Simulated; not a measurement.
Polarisability of the radium ion Ra5+, [Hg] 6p3, at imaginary frequency. Method: scalar-relativistic Kohn-Sham, LB94 model potential, spin-unpolarised, spherical densities, finite nucleus; Fermi nuclear charge, rms radius 5.7211 fm; computed with a radial shooting solver on a logarithmic mesh with Libxc functionals. Response by self-consistent Sternheimer equations with the Hartree and adiabatic LDA kernel, the relativistic mass of each level held fixed and spin-orbit coupling left out.

w (hartree)  alpha1(iw) (bohr^3)
0.00266                    6.263
0.0143                     6.262
0.0360                     6.256
0.0697                     6.236
0.118                      6.187
0.186                      6.078
0.280                      5.861
0.413                      5.462
0.605                      4.802
0.892                      3.866
1.35                       2.783
2.12                       1.774
3.59                      0.9638
6.94                      0.3895
17.5                     0.09539

Static values: alpha1 = 6.263 bohr^3 (0.9280 angstrom^3; uncoupled 10.39). C6 = 36.72, triple-dipole C9 = 160.6 atomic units. One-pole (London) frequency 4 C6 / (3 alpha1^2) = 1.248 hartree, against 2.530 for minus the highest occupied eigenvalue.

Time and hardware: the run behind this needed 1.7 s of wall time on one thread (processor not recorded).
